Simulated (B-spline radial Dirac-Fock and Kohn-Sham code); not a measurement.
## Compton profile of Fr⁵⁺

System: francium as Fr⁵⁺, configuration 1s2 2s2 2p6 3s2 3p6 3d10 4s2 4p6 4d10 4f14 5s2 5p6 5d10 6s2 6p2.

These are calculated numbers from a radial B-spline solver; the model is the impulse approximation on Dirac-Fock orbitals of the configuration average with a finite nucleus. pz is in atomic units of momentum; subshell profiles are per electron, for a selection of subshells; open shells are spread over both j values by their weights.

```
 pz   J total   J 3s1/2   J 3d3/2   J 6p3/2
  0     8.503    0.0634    0.0262     0.456
0.1     8.477    0.0633    0.0262     0.456
0.2     8.400    0.0633    0.0262     0.454
0.3     8.273    0.0632    0.0262     0.449
0.4     8.104    0.0632    0.0262     0.438
0.5     7.900    0.0630    0.0262     0.417
0.6     7.672    0.0629    0.0262     0.385
0.8     7.185    0.0626    0.0262     0.299
  1     6.726    0.0621    0.0262     0.201
1.2     6.334    0.0616    0.0262     0.120
1.4     6.005    0.0610    0.0262    0.0666
1.6     5.709    0.0602    0.0262    0.0394
1.8     5.419    0.0594    0.0262    0.0293
  2     5.119    0.0586    0.0262    0.0271
2.5     4.351    0.0560    0.0262    0.0253
  3     3.677    0.0531    0.0262    0.0170
  4     2.843    0.0464    0.0262   0.00435
  5     2.405    0.0390    0.0261   0.00226
  7     1.723    0.0250    0.0257   0.00162
 10    0.9987    0.0110    0.0237  0.000293
 15    0.4921   0.00495    0.0171  0.000183
 20    0.2797   0.00469   0.00993  5.87e-05
 30    0.1109   0.00185   0.00250  1.40e-05
 40   0.05267  0.000392  0.000596  1.12e-05
 60   0.01712  0.000153  4.67e-05  2.82e-06
100  0.003885  7.39e-05  1.11e-06    < 1e-6
```

J(0) = 8.503. The 6s1/2 subshell gives the largest part, 15 %.

Mean momentum ⟨p⟩ by subshell (a.u.): 1s1/2 100, 2s1/2 35.7, 2p1/2 46.6, 2p3/2 38.7, 3s1/2 17.9, 3p1/2 21.3, 3p3/2 18.9, 3d3/2 22.7, 3d5/2 22.0, 4s1/2 9.44, 4p1/2 10.6, 4p3/2 9.64, 4d3/2 10.8, 4d5/2 10.5, 4f5/2 11.3, 4f7/2 11.1, 5s1/2 4.46, 5p1/2 4.77, 5p3/2 4.32, 5d3/2 4.29, 5d5/2 4.15, 6s1/2 1.94, 6p1/2 1.99, 6p3/2 1.82.
